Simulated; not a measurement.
C₆H₁₀MnO₆⁻ (relaxed from a model of cis-Mn(H2O)2(malonaldehydate)2, whose bonding it doesn't keep). Charge -1, multiplicity 5. Geometry r2SCAN-D4/def2-SVP, that of the neutral sextet; atoms count from 1.

```xyz
23

Mn    0.3143   -0.3971    0.3097
O    -1.6503   -0.6827   -2.2715
H    -0.7430   -0.3899   -2.5015
H    -1.8981    0.0103   -1.6280
O    -0.5591   -2.2063   -0.4726
H    -1.0952   -1.8060   -1.2321
H    -1.1990   -2.6154    0.1262
O    -1.4052    0.8078    0.0946
C    -2.2143    1.1501    1.0152
C    -2.2209    0.7015    2.3413
C    -1.3320   -0.2709    2.8486
O    -0.4005   -0.8449    2.2251
H    -3.0056    1.8763    0.7300
H    -2.9847    1.0995    3.0138
H    -1.4799   -0.5694    3.9111
O     0.9015    0.0266   -1.7053
C     2.0403    0.4269   -2.0973
C     3.1611    0.6798   -1.2947
C     3.1774    0.5131    0.1037
O     2.2245    0.1261    0.8350
H     2.1594    0.5937   -3.1894
H     4.0759    1.0235   -1.7831
H     4.1335    0.7476    0.6214
```

The charge -1 quintet is spin-contaminated (final ⟨S²⟩ up to 6.91, 6.00 for a pure state). The highest occupied level of the charge -1 quintet lies above zero (up to 1.20 eV). Its loss leaves the charge 0 sextet, which lies 0.29 eV higher (vertical, at PBE0-D4/def2-TZVP), but this difference is unsure: the quintet itself is doubtful (⟨S²⟩ 6.91, where a pure state has 6.00). In the quintet geometry the species has come apart into loosely held pieces.

Problem. Estimate the Mulliken populations from the PBE0/def2-TZVP orbitals of the program.

Solution. 
```tsv
atom	charge (e)	spin (α − β)	d electrons
Mn1	0.86	4.84	5.42
O2	-0.67	0.00	–
H3	0.35	0.00	–
H4	0.35	0.00	–
O5	-0.64	0.00	–
H6	0.36	0.00	–
H7	0.33	0.00	–
O8	-0.58	-0.05	–
C9	0.12	-0.26	–
C10	-0.27	0.13	–
C11	0.11	-0.26	–
O12	-0.49	-0.05	–
H13	0.04	0.03	–
H14	0.06	-0.01	–
H15	0.03	0.03	–
O16	-0.58	-0.04	–
C17	0.15	-0.24	–
C18	-0.28	0.12	–
C19	0.13	-0.23	–
O20	-0.51	-0.05	–
H21	0.03	0.02	–
H22	0.07	0.00	–
H23	0.03	0.02	–
```
Mulliken values and Mayer orders depend strongly on the basis.

Problem. Where does the spin sit?

Solution. Summed by element: Mn 4.84, O -0.20, H 0.10, C -0.74, of 4 unpaired in all. Largest on single atoms: Mn1 4.84, C9 -0.26, C11 -0.26.

Problem. And the Mayer bond orders between bonded heavy atoms (over 0.3)?

Solution. Mn1–O8 0.35 (2.11 Å); Mn1–O12 0.43 (2.09 Å); Mn1–O16 0.32 (2.14 Å); Mn1–O20 0.43 (2.05 Å); O8–C9 1.35 (1.27 Å); C9–C10 1.39 (1.40 Å); C10–C11 1.32 (1.41 Å); C11–O12 1.45 (1.26 Å); O16–C17 1.38 (1.27 Å); C17–C18 1.39 (1.40 Å); C18–C19 1.34 (1.41 Å); C19–O20 1.43 (1.26 Å).
